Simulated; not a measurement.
Consider the ligand exchange at the Si–C bond: `C=C[SiH](F)[SiH2]F` + H₂S → `F[SiH2][SiH](F)S` + `C=C`.

Calculated with an electronic-structure code (gas phase, PBE0-D4/def2-TZVP geometries, no zero-point term in ΔE). CCSD(T)/CBS is the MP2 limit (def2-TZVPP, def2-QZVPP) plus CCSD(T) − MP2 in def2-TZVPP, frozen cores. This one scheme is used for every species. DFT in def2-TZVPP. B3LYP here is the variant with VWN-RPA as its local correlation; programs differ in this. One conformer a species, not always the lowest.

```tsv
level	ΔE (kJ/mol)	difference from CCSD(T)/CBS
PBE-D4	-66.2	-3.0
r2SCAN-D4	-65.9	-2.7
PBE0-D4	-65.3	-2.1
B3LYP-D4	-62.5	0.7
ωB97X-V	-62.3	0.9
ωB97M-V	-63.7	-0.5
B2PLYP	-63.0	0.2
PBE	-66.5	-3.3
r2SCAN	-66.4	-3.2
PBE0	-65.8	-2.6
B3LYP	-62.6	0.6
HF/def2-TZVPP	-59.8	3.4
MP2/def2-TZVPP	-63.2	0.0
SCS-MP2/def2-TZVPP	-60.6	2.6
CCSD/def2-TZVPP	-59.0	4.2
CCSD(T)/def2-TZVPP	-60.0	3.2
HF/def2-QZVPP	-59.3	3.9
MP2/def2-QZVPP	-64.8	-1.6
SCS-MP2/def2-QZVPP	-62.3	0.9
HF/CBS(def2)	-59.3	3.9
MP2/CBS(def2)	-66.4	-3.2
CCSD/CBS(def2)	-62.1	1.1
CCSD(T)/CBS	-63.2	0
```

Largest T1 diagnostic among the species: 0.012.

CCSD(T)/CBS has its own doubt, a few kJ/mol and more with outer-core shells, so smaller differences from it don't rank the levels.

Wall-clock times of runs on species here: PBE0-D4/def2-TZVP vibrational analysis (3 runs), 2.9 s to 2.1 min each. They ran on 2 to 4 threads of AMD EPYC 7R13 or Arm Neoverse V1 (where recorded). Some shared hosts; development build.
